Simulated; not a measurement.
Harmonic frequencies (cm⁻¹) at PBE0-D4/def2-TZVP from the program: 44, 186, 207, 346, 369, 499, 632, 682, 817, 901, 912, 934, 944, 968, 1253, 1670, 2225, 2235, 2273, 2705, 3429.

Each molecule was computed in one conformer, which needn't be the lowest.

Task: Which molecule is it?
A. `N=C([SiH3])S`
B. `OC1(S)NB1F`
C. `NC1[SiH2]S1`
D. `S[SiH]1CN1`

Result: A.

Wall times of runs on species here: PBE0-D4/def2-TZVP vibrational analysis (4 runs), 2.1 to 3.2 min each. They ran on 2 to 4 threads of various AMD EPYC and Intel Xeon processors. Shared hosts; development build.
